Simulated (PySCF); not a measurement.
H2MgSSe (SMILES [SH][Mg][SeH]), singlet, at a GFN2-xTB geometry (such geometries of metal compounds can be far from the true shape); PBE0/6-31G, IEF-PCM(dichloromethane) in PySCF.

PySCF was given this input:
```python
from pyscf import gto, scf, dft, solvent

mol = gto.Mole()
mol.atom = '''
    Mg   -0.292111    0.021580   -0.890622
    S     0.778836    1.615748   -2.169759
    H     0.289756    1.296497   -3.359348
    Se   -0.232090   -0.757475    1.393344
    H    -1.354733   -1.653274    1.389272
'''
mol.basis = '6-31g'
mol.charge = 0
mol.spin = 0
mol.verbose = 4
mol.build()

mf = dft.RKS(mol)
mf.xc = 'pbe0'
mf = mf.PCM()
mf.with_solvent.method = 'IEF-PCM'
mf.with_solvent.eps = 8.93
mf.with_solvent.vdw_scale = 1.4
mf.kernel()
```

It wrote (shortened):

```
PySCF version 2.14.0

[INPUT] verbose = 4
[INPUT] num. atoms = 5
[INPUT] num. electrons = 64
[INPUT] charge = 0
[INPUT] spin (= nelec alpha-beta = 2S) = 0
[INPUT] symmetry False subgroup None
[INPUT] Mole.unit = angstrom
[INPUT] Symbol           X                Y                Z      unit          X                Y                Z       unit  Magmom
[INPUT]  1 Mg    -0.292111000000   0.021580000000  -0.890622000000 AA   -0.552009787973   0.040780289768  -1.683031660512 Bohr   0.0
[INPUT]  2 S      0.778836000000   1.615748000000  -2.169759000000 AA    1.471786735952   3.053321206314  -4.100250266310 Bohr   0.0
[INPUT]  3 H      0.289756000000   1.296497000000  -3.359348000000 AA    0.547559482949   2.450024251320  -6.348247677105 Bohr   0.0
[INPUT]  4 Se    -0.232090000000  -0.757475000000   1.393344000000 AA   -0.438586536250  -1.431420296205   2.633038557306 Bohr   0.0
[INPUT]  5 H     -1.354733000000  -1.653274000000   1.389272000000 AA   -2.560074341910  -3.124235068864   2.625343592527 Bohr   0.0

nuclear repulsion = 227.3208171817
number of shells = 29
number of NR pGTOs = 190
number of NR cGTOs = 57
basis = 6-31g
ecp = {}

******** <class 'pyscf.solvent._attach_solvent.PCMRKS'> ********
method = PCMRKS
initial guess = minao
damping factor = 0
level_shift factor = 0
DIIS = <class 'pyscf.scf.diis.CDIIS'>
diis_start_cycle = 1
diis_space = 8
diis_damp = 0
SCF conv_tol = 1e-09
SCF conv_tol_grad = None
SCF max_cycles = 50
direct_scf = True
direct_scf_tol = 1e-13
XC library pyscf.dft.libxc version 7.1.2
    S. Lehtola, C. Steigemann, M. J. T. Oliveira, and M. A. L. Marques,  SoftwareX 7, 1–5 (2018)
XC functionals = pbe0
    C. Adamo and V. Barone,  J. Chem. Phys. 110, 6158 (1999)
    M. Ernzerhof and G. E. Scuseria,  J. Chem. Phys. 110, 5029 (1999)
radial grids:
    Treutler-Ahlrichs [JCP 102, 346 (1995); DOI:10.1063/1.469408] (M4) radial grids

becke partition: Becke, JCP 88, 2547 (1988); DOI:10.1063/1.454033
pruning grids: <function nwchem_prune>
grids dens level: 3
symmetrized grids: False
atomic radii adjust function: <function treutler_atomic_radii_adjust>
small_rho_cutoff = 0
******** <class 'pyscf.solvent.pcm.PCM'> (In testing) ********

WARN: PCM is an experimental feature. It is still in testing.
Features and APIs may be changed in the future.

lebedev_order = 29 (302 grids per sphere)
eps = 8.93
frozen = False
Set gradient conv threshold to 3.16228e-05
Initial guess from minao.
tot grids = 77504
PCM E_diel = -0.000344881894260603
Solvent Energy = -0.000344881894260603
init E= -2999.34519018173
  HOMO = -0.28782170851204  LUMO = -0.0940591418891281  gap/eV = 5.27255
PCM E_diel = -0.0357666049821369
Solvent Energy = -0.0357666049821369
cycle= 1 E= -3000.08998233505  delta_E= -0.745  |g|= 0.401  |ddm|=  2.2
  HOMO = -0.19461723513723  LUMO = -0.056308342515607  gap/eV = 3.76358
PCM E_diel = -0.00910087165708244
Solvent Energy = -0.00910087165708244
cycle= 2 E= -3000.09354842493  delta_E= -0.00357  |g|= 0.433  |ddm|= 1.36
  HOMO = -0.245948423023353  LUMO = -0.0663048365853149  gap/eV = 4.88835
PCM E_diel = -0.0194475292554553
Solvent Energy = -0.0194475292554553
cycle= 3 E= -3000.14744235147  delta_E= -0.0539  |g|= 0.0145  |ddm|= 0.628
  HOMO = -0.248336204895429  LUMO = -0.0651433778320802  gap/eV = 4.98493
PCM E_diel = -0.0199148649191973
Solvent Energy = -0.0199148649191973
cycle= 4 E= -3000.14751233107  delta_E= -7e-05  |g|= 0.0047  |ddm|= 0.0321
  HOMO = -0.247126647507713  LUMO = -0.0647084359079226  gap/eV = 4.96385
PCM E_diel = -0.019890548343052
Solvent Energy = -0.019890548343052
cycle= 5 E= -3000.14752094989  delta_E= -8.62e-06  |g|= 0.0025  |ddm|= 0.0132
  HOMO = -0.247285813159495  LUMO = -0.0646347375491243  gap/eV = 4.97019
PCM E_diel = -0.019875602569134
Solvent Energy = -0.019875602569134
cycle= 6 E= -3000.14752278139  delta_E= -1.83e-06  |g|= 0.000277  |ddm|= 0.00384
  HOMO = -0.247342493301411  LUMO = -0.064639611322471  gap/eV = 4.97160
PCM E_diel = -0.0198846748662737
Solvent Energy = -0.0198846748662737
cycle= 7 E= -3000.14752281318  delta_E= -3.18e-08  |g|= 3.28e-05  |ddm|= 0.000651
  HOMO = -0.247335191422082  LUMO = -0.0646359703664037  gap/eV = 4.97150
PCM E_diel = -0.0198848698654871
Solvent Energy = -0.0198848698654871
cycle= 8 E= -3000.1475228138  delta_E= -6.27e-10  |g|= 4.8e-06  |ddm|= 9.99e-05
  HOMO = -0.247335432805681  LUMO = -0.0646352601270026  gap/eV = 4.97152
PCM E_diel = -0.0198850505405158
Solvent Energy = -0.0198850505405158
Extra cycle  E= -3000.14752281383  delta_E= -2.27e-11  |g|= 2.26e-06  |ddm|= 1.73e-05
converged SCF energy = -3000.14752281383
```
